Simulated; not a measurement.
Q: Method: scalar-relativistic Kohn-Sham, LDA (Slater exchange, Perdew-Wang correlation), spin-unpolarised, spherical densities, finite nucleus; Fermi nuclear charge, rms radius of each element as measured or else 0.836 A^(1/3) + 0.57 fm; computed with a radial shooting solver on a logarithmic mesh with Libxc functionals. Response by self-consistent Sternheimer equations with the Hartree and adiabatic LDA kernel, the relativistic mass of each level held fixed and spin-orbit coupling left out. For heavy and open-shell atoms this level of theory can miss by tens of per cent. Rank Fm2+, Sm3+, Ce3+, Au, Ba+ (NIST ground configurations) by static dipole polarisability, largest first.

A: Ba+ 106.6, Au 34.13, Fm2+ 9.843, Ce3+ 7.620, Sm3+ 6.454 bohr^3.

Run times: 5 timed runs behind this needed 0.99 to 5.2 s of wall time each (median 1.4 s), on one thread (processor not recorded).
